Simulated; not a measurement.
Consider the redistribution: `CO[SiH](O)[GeH2][OH]` + `[OH][GeH2][CH2]Cl` → `CO[SiH](O)Cl` + `[OH][GeH2][CH2][GeH2][OH]`.

Isolated molecules relaxed with PBE0-D4/def2-TZVP; ΔE leaves out vibrations. CBS: MP2 limit from def2 TZ/QZ plus the TZ coupled-cluster correction, frozen cores. Functionals use def2-TZVPP. B3LYP here is the variant with VWN-RPA as its local correlation; programs differ in this. For Ge outer-core shells are correlated without core-valence functions, which leaves a few kJ/mol of doubt a bond. Scalar relativity is left out up to krypton. One conformer a species, not always the lowest.

```
             level  ΔE (kJ/mol)  difference from CCSD(T)/CBS
          B3LYP-D4       -183.3                         12.2
           ωB97X-V       -188.2                          7.3
            B2PLYP       -190.5                          5.0
            r2SCAN       -190.7                          4.8
    MP2/def2-TZVPP       -208.0                        -12.5
   CCSD/def2-TZVPP       -198.1                         -2.6
CCSD(T)/def2-TZVPP       -197.0                         -1.5
SCS-MP2/def2-QZVPP       -200.8                         -5.3
     MP2/CBS(def2)       -206.5                        -11.0
    CCSD/CBS(def2)       -196.6                         -1.1
       CCSD(T)/CBS       -195.5                            0
```

Largest T1 diagnostic among the species: 0.012.

From PBE to PBE0 (25 % exact exchange), in def2-TZVPP and without D4, ΔE moves by −12.2 kJ/mol. The D4 term adds −3.9 kJ/mol with B3LYP and −2.0 kJ/mol with PBE0; it sums over pairs of atoms, weighted by their polarisabilities, and B3LYP, whose exchange is more repulsive, gets the larger term.

CCSD(T)/CBS has its own doubt, a few kJ/mol and more with outer-core shells, so smaller differences from it don't rank the levels.

Wall times of runs on species here (9 to 14 atoms): PBE0-D4/def2-TZVPP single point (4 runs), 2.8 to 14 s each on 2 to 4 threads, plus one NVIDIA H100 GPU for 2 of the runs; PBE0-D4/def2-TZVP vibrational analysis, 2 min on 4 threads. They ran on AMD EPYC 7R13 or Arm Neoverse V1 (where recorded). Some hosts and some GPUs were shared with other jobs. The program was a development build.
